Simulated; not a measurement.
Values are calculated unless marked as measured or tabulated.
Pa3+, configuration [Rn] 5f1 7p1 (not the ground configuration). Level of theory: scalar-relativistic Kohn-Sham, r2SCAN, spin-polarised, spherical densities, finite nucleus; open shells are filled with parallel spins first (spin-orbit coupling, left out, can overturn this in heavy ions); meta-GGA in the generalised Kohn-Sham scheme; Fermi nuclear charge, rms radius 5.6995 fm (a radial shooting solver on a logarithmic mesh with Libxc functionals).

Radial electron density D(r) = 4 pi r^2 rho(r):

r (bohr)  D(r) (e/bohr)  spin D(r)
0.001975          48.24  0.0000400
0.002318          57.52  0.0000504
0.002698          67.29  0.0000634
0.003166          78.38  0.0000819
0.003716          89.94   0.000108
0.00436           101.4   0.000146
0.005117          112.1   0.000202
0.006005          121.2   0.000286
0.006991          127.4   0.000406
0.008203          130.7   0.000593
0.009627          130.4   0.000871
0.0113            126.9    0.00127
0.01326           121.5    0.00182
0.01556           116.7    0.00252
0.01826           115.4    0.00336
0.02125           119.9    0.00417
0.02494           131.7    0.00485
0.02927           149.0    0.00503
0.03435           166.6    0.00437
0.04031           177.3    0.00268
0.0473            176.0   0.000278
0.05507           164.1   -0.00165
0.06462           148.2   -0.00144
0.07583           140.6    0.00338
0.08899           148.1     0.0146
0.1044            164.1     0.0326
0.1226            171.1     0.0572
0.1427            157.7     0.0871
0.1674            128.5      0.126
0.1965            105.9      0.170
0.2306            105.9      0.201
0.2706            119.0      0.192
0.3175            120.7      0.129
0.3696            101.4     0.0479
0.4338            70.89    0.00118
0.5091            48.64     0.0476
0.5974            40.05      0.194
0.701             36.74      0.405
0.8227            30.64      0.618
0.9654            22.17      0.799
1.124             15.60      0.905
1.319             11.65      0.879
1.548             9.186      0.690
1.816             6.619      0.415
2.131             3.937      0.201
2.501             1.907      0.159
2.912            0.9042      0.257
3.417            0.5376      0.371
4.01             0.4081      0.378
4.706            0.2701      0.267
5.522            0.1271      0.127
6.48            0.03944     0.0394
7.544          0.008488    0.00849
8.853          0.001032    0.00103

D(r) has 4 maxima, at r = 0.00875, 0.0430, 0.120, 0.298 bohr, and minima at 0.0175, 0.0758, 0.213 bohr, inside which lie 1.84, 10.84, 30.14 electrons.

The run behind this took 0.29 s of wall time on one thread (processor not recorded).
